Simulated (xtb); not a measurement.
Cl4F2Ga2, singlet, geometry from GFN2-xTB (such geometries of metal compounds can be far from the true shape); GFN2-xTB (xtb).

Input for xtb:
```
$ xtb mol.xyz --gfn 2 --etemp 10000 --json

# file mol.xyz
8

Ga     1.61342749     0.00143415     0.00081136
Ga    -1.61342749    -0.00143415    -0.00081136
F     -0.00110633     1.24695478    -0.00411769
Cl     2.33949676     0.00845802     1.93276290
Cl     2.34145082    -0.00429719    -1.93040894
F      0.00110633    -1.24695478     0.00411769
Cl    -2.34145082     0.00429719     1.93040894
Cl    -2.33949676    -0.00845802    -1.93276290
```

Output, abridged:

```
   ID    Z sym.   atoms
    1   31 Ga     1, 2
    2    9 F      3, 6
    3   17 Cl     4, 5, 7, 8

           -------------------------------------------------
          |                Calculation Setup                |
           -------------------------------------------------

molecular fragmentation (1/2 indicates fragments):
11111112
# atoms in fragment 1/2:     7     1
 fragment masses (1/2) :      283.80       35.45
CMA distance (Bohr)    :   6.451
constraining FC (au)   :  0.0500

           -------------------------------------------------
          |                 G F N 2 - x T B                 |
           -------------------------------------------------

          ...................................................
          :                      SETUP                      :
          :.................................................:
          :  # basis functions                  68          :
          :  # atomic orbitals                  62          :
          :  # shells                           22          :
          :  # electrons                        48          :
          :  max. iterations                   250          :
          :  Hamiltonian                  GFN2-xTB          :
          :  restarted?                      false          :
          :  GBSA solvation                  false          :
          :  PC potential                    false          :
          :  electronic temp.        10000.0000000     K    :
          :  accuracy                    1.0000000          :
          :  -> integral cutoff          0.2500000E+02      :
          :  -> integral neglect         0.1000000E-07      :
          :  -> SCF convergence          0.1000000E-05 Eh   :
          :  -> wf. convergence          0.1000000E-03 e    :
          :  Broyden damping             0.4000000          :
          :  net charge                          0          :
          :  unpaired electrons                  0          :
          ...................................................

 iter      E             dE          RMSdq      gap      omega  full diag
   1    -30.4819155 -0.304819E+02  0.223E+01    5.27       0.0  T
   2    -30.5325813 -0.506658E-01  0.138E+01    4.91       1.0  T
   3    -30.5333312 -0.749910E-03  0.188E+00    5.08       1.0  T
   4    -30.5349038 -0.157260E-02  0.121E+00    4.94       1.0  T
   5    -30.5350843 -0.180526E-03  0.708E-01    4.99       1.0  T
   6    -30.5351214 -0.371077E-04  0.148E-01    4.96       1.0  T
   7    -30.5351459 -0.244410E-04  0.575E-02    4.98       1.0  T
   8    -30.5351377  0.814135E-05  0.950E-02    4.96       1.0  T
   9    -30.5351489 -0.111566E-04  0.397E-02    4.97       1.0  T
  10    -30.5351508 -0.188388E-05  0.505E-03    4.97       7.0  T
  11    -30.5351508 -0.171196E-07  0.105E-03    4.97      33.5  T
  12    -30.5351508 -0.112642E-08  0.258E-04    4.97     137.3  T
  13    -30.5351508 -0.102705E-09  0.611E-05    4.97     578.8  T

   *** convergence criteria satisfied after 13 iterations ***

         :::::::::::::::::::::::::::::::::::::::::::::::::::::
         ::                     SUMMARY                     ::
         :::::::::::::::::::::::::::::::::::::::::::::::::::::
         :: total energy             -30.514659175079 Eh    ::
         :: gradient norm              0.037284313348 Eh/a0 ::
         :: HOMO-LUMO gap              4.969324814815 eV    ::
         ::.................................................::
         :: SCC energy               -30.535127365269 Eh    ::
         :: -> isotropic ES            0.055428146482 Eh    ::
         :: -> anisotropic ES         -0.007483105462 Eh    ::
         :: -> anisotropic XC         -0.000817022371 Eh    ::
         :: -> dispersion             -0.010557884166 Eh    ::
         :: repulsion energy           0.020468190190 Eh    ::
         :: add. restraining           0.000000000000 Eh    ::
         :: total charge              -0.000000000000 e     ::
         :::::::::::::::::::::::::::::::::::::::::::::::::::::

           -------------------------------------------------
          |                Property Printout                |
           -------------------------------------------------

    * Orbital Energies and Occupations

         #    Occupation            Energy/Eh            Energy/eV
      -------------------------------------------------------------
         1        2.0000           -1.0934314             -29.7538
       ...           ...                  ...                  ...
        12        1.9893           -0.5195631             -14.1380
        13        1.9855           -0.5101058             -13.8807
        14        1.9833           -0.5055078             -13.7556
        15        1.9728           -0.4898866             -13.3305
        16        1.9665           -0.4832032             -13.1486
        17        1.9649           -0.4817039             -13.1078
        18        1.9629           -0.4799120             -13.0591
        19        1.9600           -0.4775057             -12.9936
        20        1.9600           -0.4774997             -12.9934
        21        1.9600           -0.4774978             -12.9934
        22        1.9581           -0.4759414             -12.9510
        23        1.9553           -0.4739081             -12.8957
        24        1.9530           -0.4722406             -12.8503 (HOMO)
        25        0.2301           -0.2896213              -7.8810 (LUMO)
        26        0.2218           -0.2883011              -7.8451
        27        0.0010           -0.1148214              -3.1244
        28        0.0008           -0.1072200              -2.9176
        29        0.0001           -0.0520251              -1.4157
        30        0.0001           -0.0403752              -1.0987
        31        0.0001           -0.0302125              -0.8221
        32        0.0001           -0.0266021              -0.7239
        33        0.0001           -0.0197514              -0.5375
        34        0.0001           -0.0196273              -0.5341
        35        0.0001           -0.0186995              -0.5088
       ...           ...                  ...                  ...
        62                          2.1212849              57.7231
      -------------------------------------------------------------
                  HL-Gap            0.1826193 Eh            4.9693 eV
             Fermi-level           -0.3542256 Eh           -9.6390 eV

     #   Z          covCN         q      C6AA      α(0)
     1  31 Ga       3.056     0.102   216.151    32.970
     2  31 Ga       3.056     0.102   216.151    32.970
     3   9 F        1.276    -0.219    11.420     3.993
     4  17 Cl       0.793     0.058    97.342    15.093
     5  17 Cl       0.793     0.058    97.342    15.093
     6   9 F        1.276    -0.219    11.420     3.993
     7  17 Cl       0.793     0.058    97.342    15.093
     8  17 Cl       0.793     0.058    97.342    15.093

 Mol. C6AA /au·bohr⁶  :       5524.103204
 Mol. C8AA /au·bohr⁸  :     342372.559159
 Mol. α(0) /au        :        134.297910

Wiberg/Mayer (AO) data.
largest (>0.10) Wiberg bond orders for each atom

 ---------------------------------------------------------------------------
     #   Z sym  total        # sym  WBO       # sym  WBO       # sym  WBO
 ---------------------------------------------------------------------------
     1  31 Ga   3.604 --     5 Cl   1.253     4 Cl   1.253     6 F    0.540
                             3 F    0.540
     2  31 Ga   3.604 --     7 Cl   1.253     8 Cl   1.253     3 F    0.540
                             6 F    0.540
     3   9 F    1.259 --     2 Ga   0.540     1 Ga   0.540
     4  17 Cl   1.454 --     1 Ga   1.253     5 Cl   0.128
     5  17 Cl   1.454 --     1 Ga   1.253     4 Cl   0.128
     6   9 F    1.259 --     1 Ga   0.540     2 Ga   0.540
     7  17 Cl   1.454 --     2 Ga   1.253     8 Cl   0.128
     8  17 Cl   1.454 --     2 Ga   1.253     7 Cl   0.128
 ---------------------------------------------------------------------------

Topologies differ in total number of bonds
Writing topology from bond orders to xtbtopo.mol

molecular dipole:
                 x           y           z       tot (Debye)
 q only:        0.000      -0.000       0.000
   full:        0.000      -0.000       0.000       0.000
molecular quadrupole (traceless):
                xx          xy          yy          xz          yz          zz
 q only:        6.121       0.012      -7.212       0.003       0.027       1.091
  q+dip:        0.337       0.003      -2.926      -0.001       0.018       2.590
   full:        5.088       0.006      -1.233       0.005      -0.009      -3.855

           -------------------------------------------------
          | TOTAL ENERGY              -30.514659175079 Eh   |
          | GRADIENT NORM               0.037284313348 Eh/α |
          | HOMO-LUMO GAP               4.969324814815 eV   |
           -------------------------------------------------

normal termination of xtb
```
